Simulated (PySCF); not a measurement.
Po⁺ (polonium, charge +1) across methods

[Xe] 4f14 5d10 6s2 6p3, high-spin 4S determinant. Computed with PySCF 2.14 in aug-cc-pwCVTZ-PP with ECP60MDF, with scalar relativity through the core potential.

```csv
method,E (hartree),mean ε 6s α (eV),mean ε 6s β (eV),mean ε 6p α (eV),Σ⟨r²⟩ (bohr²),⟨S²⟩
BHandHLYP,-237.3827,-29.393,-25.759,-15.894,55.44,3.752
M06-L,-237.6051,-25.448,-23.673,-13.436,55.45,3.751
LDA,-237.1715,-25.815,-24.238,-13.899,55.49,3.751
PBE0,-237.4928,-27.668,-24.721,-15.013,55.32,3.752
UHF,-236.45960,-32.840,-26.347,-17.906,55.80,3.755
TPSS,-237.4118,-25.728,-23.577,-13.875,55.41,3.752
r2SCAN,-237.5988,-26.382,-23.689,-14.258,55.19,3.753
PW91,-237.5962,-25.659,-23.811,-13.861,55.45,3.751
PBE,-237.5076,-25.595,-23.727,-13.808,55.46,3.751
```

Energies and moments cover only the electrons outside the core potential. Spin-orbit coupling, which splits the p, d and f shells strongly at this Z, is absent. Spin-orbit coupling is strong in this species (close to jj coupling), so the high-spin LS determinant is a model state, not a physical level.
